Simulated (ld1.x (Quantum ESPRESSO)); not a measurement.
Pseudopotential generation for Cr (Z = 24): PAW, PBE, scalar-relativistic.

```
Element                 : chromium
Generator               : ld1.x (Quantum ESPRESSO) 7.5
Type                    : PAW
Functional              : PBE
Relativity              : scalar-relativistic
Frozen core             : [Ne]
Valence charge          : 14
Reference configuration : 3s2 3p6 3d5 4s1 4p0
Partial waves           : 3s (bound): rcut 1.65, rcutus 1.85 bohr; 4s (bound): rcut 1.65, rcutus 1.85 bohr; 3p (bound): rcut 1.75, rcutus 2.05 bohr; 4p (bound, empty): rcut 1.75, rcutus 2.05 bohr; 3d (bound): rcut 1.80, rcutus 1.90 bohr; 3d channel at 0.3 Ry: rcut 1.80, rcutus 1.90 bohr
Local potential         : all-electron potential smoothed inside 1.65 bohr (lloc = -1)
Core correction         : Bessel-smoothed model core inside 0.90 bohr
Augmentation charge     : PSQ, inside the norm-conserving radii
```

All-electron outer shells of the reference configuration (PBE, scalar-relativistic, ld1.x):

```
shell  level (eV)  outermost node (bohr)  outermost maximum (bohr)
   2s     -667.15                   0.09                      0.24
   2p     -560.70                      –                      0.20
   3s      -73.99                   0.36                      0.78
   3p      -45.44                   0.33                      0.80
   4s       -4.01                   1.12                      2.74
   3d       -2.91                      –                      0.84
   4p       -0.99                   1.25                      3.94
```

Results:

- Configuration tests: test run stopped at test 3 of 7 (negative rho)
- Lowest eigenvalue of the overlap operator: -0.22 (s channel); it is negative, so in a basis up to 400 Ry S is not positive definite and the file is unfit for use
- Density cutoff estimated by the generator: 137 Ry

The ghost test of this file was not conclusive. Its overlap operator is not positive definite in a basis up to 400 Ry (lowest eigenvalue s -0.22, p -0.0025), so the file is unfit for use: the generalised eigenproblem breaks down once the basis is large enough, and its test numbers describe a broken file.

Generation and tests took about 2.1 s on one core of a shared server CPU.
